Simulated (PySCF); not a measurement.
An unknown is described by computed data only.

Elements present: C, Cl, H, O and Si. Monoisotopic mass: 119.9798 u.

- 1H NMR: chemical shifts (computed TMS as zero) by class: 7.24 (1 H), 6.33 (1 H), 4.46 (3 H) ppm [GIAO PBE0/pcSseg-1]
- Triplet: lowest triplet excitation (Tamm–Dancoff): 2.30 eV [TDA PBE0/def2-SVPD]
- Polarisability: 81.1 au [PBE0/def2-SVPD]
- UV, strongest line: among the 8 lowest singlet transitions: S2 at 5.27 eV (235 nm, f = 0.205) [TDDFT PBE0/def2-SVPD]
- Dipole: 2.91 D [PBE0/def2-SVPD]
- NMR, other nuclei: isotropic shieldings of nuclei other than C and H, by class: -569 (1 O), 421 (1 Si), 711 (1 Cl) ppm [GIAO PBE0/pcSseg-1]
- 13C NMR: chemical shifts (computed TMS as zero) by class: 233.5 (1 C), 147.1 (1 C), 142.4 (1 C) ppm [GIAO PBE0/pcSseg-1]
- XPS: Si2p3/2 106.8, Cl2p3/2 207.0, C1s 291.1, C1s 292.7, C1s 292.8, O1s 537.3, Si1s 1846.5, Cl1s 2829.6 eV [ΔSCF SCAN, pcX-2 on the ionised atom, pcseg-1 elsewhere, spin-free X2C, 2p3/2 from a spin–orbit splitting computed afterwards within the 2p shell]
- UV, first state: lowest singlet excitation: 2.90 eV (428 nm, f = 0.001) [TDDFT PBE0/def2-SVPD]
- Rotational structure: rotational constants A, B, C: 3.506, 1.735, 1.177 GHz [GFN2-xTB]

The electronic properties come from PySCF, for the isolated species, density fitting. Levels stand in brackets. The structure is a single GFN2-xTB conformer in the gas phase; no vibrational or solvent corrections. NMR values are class means; diastereotopic atoms form classes of their own.

Task: Which formula fits the mass and the elements?

Result: C3H5ClOSi (calculated 119.9798). No other formula that holds each of these elements comes within 0.0003 u with a fitting electron parity and a possible valence count.

Task: What is the compound? Reason from the data.

Result: Numbering: `[O:1]=[C:2]([SiH3:3])/[CH:4]=[CH:5]\[Cl:6]`. Its formula, C3H5ClOSi, gives 2 degrees of unsaturation: 0 rings and 2 π bonds in the structure found. 3 carbons fall into 3 classes; from least to most shielded: carbonyl carbon [C2] (233.5 ppm), vinylic C–Cl carbon [C5] (147.1 ppm), alkene CH carbon [C4] (142.4 ppm). Hydrogen classes from least to most shielded: 1 H on a vinylic C–Cl carbon, C5 (7.24 ppm), 1 H on an alkene CH carbon, C4 (6.33 ppm), 3 H on an SiH3 silicon, Si3 (4.46 ppm, a mean of values up to 0.7 ppm apart in this geometry). The other shieldings belong to: -569 ppm, carbonyl oxygen [O1]; 421 ppm, SiH3 silicon [Si3]; 711 ppm, vinyl chlorine [Cl6]. The core levels belong to: Si2p3/2 106.8 eV, SiH3 silicon [Si3]; Cl2p3/2 207.0 eV, vinyl chlorine [Cl6]; C1s 291.1 eV, alkene CH carbon [C4]; C1s 292.7 eV, vinylic C–Cl carbon [C5]; C1s 292.8 eV, carbonyl carbon [C2]; O1s 537.3 eV, carbonyl oxygen [O1]; Si1s 1846.5 eV, SiH3 silicon [Si3]; Cl1s 2829.6 eV, vinyl chlorine [Cl6]. The hole state at 292.8 eV has ⟨S²⟩ = 0.83 against 0.75, so that value is less sure. The hole state at 292.7 eV has ⟨S²⟩ = 0.83 against 0.75, so that value is less sure. S1 is mainly HOMO→LUMO (weight 0.98); the largest Löwdin shares of the orbital it empties are 0.55 on the carbonyl oxygen, 0.17 on the carbonyl carbon, 0.12 on the SiH3 silicon and 0.08 on the alkene CH carbon, of the orbital it fills 0.25 on the carbonyl oxygen, 0.24 on the vinylic C–Cl carbon, 0.23 on the carbonyl carbon and 0.13 on the alkene CH carbon. The optimised geometry has point group Cs and is an asymmetric top. Structure: `O=C([SiH3])/C=C\Cl`. Computed isomers that give other values at the same levels: `O=C(Cl)/C=C/[SiH3]` (13C chemical shifts (computed TMS as zero) by class: 173.5 (1 C), 159.1 (1 C), 149.5 (1 C) ppm); `Cl[C@@H]1C=CO[SiH2]1` (13C chemical shifts (computed TMS as zero) by class: 158.1 (1 C), 115.1 (1 C), 49.7 (1 C) ppm). The assignments are read from this structure; whether some other isomer fits the data as well wasn't checked.

Shape of the structure used: `[O:1]=[C:2]([SiH3:3])/[CH:4]=[CH:5]\[Cl:6]`: O1–C2–C4–C5 179°.

Time and hardware: 5 timed runs behind this (inputs of 11 atoms) needed 16 s to 3 min of wall time each (median 45 s), on one thread of Arm Neoverse V1 or Intel Xeon at 2.5 GHz (where recorded). Of these: PBE0/pcSseg-1 NMR shielding (3 runs), 16 to 45 s each; TDDFT PBE0/def2-SVPD, 48 s. Each time covers all that its run computed. Some hosts were shared with other jobs.
